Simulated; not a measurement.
Consider the redistribution: `O[SiH2][SiH2][ZnH]` + `CB(C)CO` → `OC[SiH2][SiH2]O` + `C[B](C)[ZnH]`.

Computed with an electronic-structure code on PBE0-D4/def2-TZVP structures; ΔE is electronic, products minus reactants. CCSD(T)/CBS is the MP2 limit (def2-TZVPP, def2-QZVPP) plus CCSD(T) − MP2 in def2-TZVPP, frozen cores. DFT in def2-TZVPP. B3LYP here is the variant with VWN-RPA as its local correlation; programs differ in this. Scalar relativity is left out up to krypton. Each species was taken in one conformer, which may not be the lowest.

(1) Is it downhill or uphill in electronic energy at CCSD(T)/CBS, and by how much? (Estimate.)

(2) What do these levels give: r2SCAN-D4, B3LYP-D4, ωB97M-V, B3LYP, HF/CBS(def2), CCSD/CBS(def2)? (Best estimate.)

Largest T1 diagnostic among the species: 0.014.

Results:

(1) The calculation gave: Uphill: ΔE = +0.91 eV.

(2) Computed: r2SCAN-D4 0.98, B3LYP-D4 0.91, ωB97M-V 0.93, B3LYP 0.91, HF/CBS(def2) 0.95, CCSD/CBS(def2) 0.92 eV.

In def2-TZVPP, CCSD(T) changes the Hartree–Fock value by −0.04 eV (the triples alone add −0.01 eV) and MP2 changes it by −0.06 eV. From PBE to PBE0 (25 % exact exchange), in def2-TZVPP and without D4, ΔE moves by +0.04 eV.

Wall times of runs on species here (10 to 14 atoms): PBE0-D4/def2-TZVPP single point (4 runs), 2.7 to 7 s each; CCSD(T)/def2-TZVPP single point (2 runs), 4.3 to 6.5 min each. They ran on 4 threads of various Arm Neoverse processors. The hosts were shared, so the times are rough. The program was a development build.
